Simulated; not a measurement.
Problem. The neptunium ion Np28+, [Kr] 4d10 4f14 5s2 5p3. All-electron calculation, non-relativistic Kohn-Sham, PBE, spin-polarised, spherical densities, point nucleus. Program: a radial shooting solver on a logarithmic mesh with Libxc functionals. Every spin shell is full or empty, so the densities are truly spherical. Functionals are evaluated on that one density, not self-consistently. Rank these exchange functionals by their error against the exact value of the orbitals, and give that value: LDA, PBE, revPBE, OPTX, SOGGA, G96, EV93, TASK, MVS.

Solution. Exact: -410.751 hartree. From best to worst, with 100 (|E| - |E exact|)/|E exact| (equal figures are ties): MVS 0.00, revPBE -0.28, PBE -0.38, G96 +0.43, EV93 -0.47, TASK -1.77, SOGGA -1.82, OPTX +1.98, LDA -3.81.

The run behind this took 0.19 s of wall time on one thread (processor not recorded).
